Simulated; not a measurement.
Db0.25+, configuration [Rn] 5f14 6d3.75 7s1 (fractional occupations, a model configuration). All-electron calculation, Dirac Kohn-Sham, LDA (Slater exchange, Perdew-Wang correlation), spin-unpolarised, spherical densities, point nucleus; open shells are shared between the two j in proportion to 2j + 1. Program: a radial shooting solver on a logarithmic mesh with Libxc functionals.

X-ray form factor f0, the Fourier transform of the density (f0(0) = 104.75):

| sin(theta)/lambda (1/angstrom) | f0 (electrons) |
|---|---|
| 0.05 | 103.312 |
| 0.1 | 99.678 |
| 0.15 | 95.031 |
| 0.2 | 90.103 |
| 0.25 | 85.189 |
| 0.3 | 80.420 |
| 0.4 | 71.632 |
| 0.5 | 64.107 |
| 0.6 | 57.840 |
| 0.8 | 48.292 |
| 1 | 41.451 |
| 1.25 | 35.120 |
| 1.5 | 30.122 |
| 2 | 22.308 |

Cost: the calculation behind this took 0.21 s of wall time on one thread (processor not recorded).
